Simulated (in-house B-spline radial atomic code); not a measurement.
## Ionising Pa8+ with different functionals

Computed with a radial B-spline atomic code at the basis-set limit: scalar-relativistic (spin-free X2C) Hamiltonian, Fermi nucleus of rms radius 5.69952 fm, spin-polarised at highest spin, spherical fractional occupations for the functionals, the average over the highest-spin determinants for Hartree-Fock. The ionisation energy is the difference of two self-consistent energies, [Xe] 4f14 5d10 6s2 6p3 → [Xe] 4f14 5d10 6s2 6p2, without Breit or QED terms; ε is the level of the shell that loses the electron (its least bound occupied spin orbital). There is no spin-orbit coupling in this Hamiltonian.

Hybrids are left out here: with spherical fractional occupations of an open shell their exact exchange keeps a self-interaction that integer-occupation calculations don't have.

```tsv
method	rung	ΔSCF (eV)	-ε(6p) (eV)
Hartree-Fock	Hartree-Fock	117.53	117.84
LDA VWN5	LDA	118.22	111.40
LDA PW92	LDA	118.21	111.39
LDA exchange-only	LDA	116.87	110.09
PBE	GGA	117.96	111.22
PBEsol	GGA	118.06	111.30
BLYP	GGA	117.73	110.91
RPBE	GGA	117.92	111.20
PW91	GGA	118.07	111.31
BP86	GGA	118.08	111.31
AM05	GGA	118.07	111.30
OLYP	GGA	118.26	111.52
TPSS	meta-GGA	117.96	111.28
SCAN	meta-GGA	118.65	112.02
r2SCAN	meta-GGA	118.46	111.84
revTPSS	meta-GGA	118.06	111.41
```

(1) How do they compare with the NIST value?

Results:

(1) NIST lists 111 eV ± 2.2 (tabulated theory, ground level to ground level). Errors run from +5.87 to +7.65 eV. The correlated functionals all miss on the same side by more than they spread, so the cause is common to them (spin-orbit coupling, Breit-QED terms, multiplet and fine-structure energies, or a listed next ion that isn't the cheapest removal here) and closeness doesn't rank the functionals. Hartree-Fock also lacks correlation.

Cost: 16 timed runs behind this needed 0.35 to 0.65 s of wall time each (median 0.37 s), on one thread (processor not recorded).
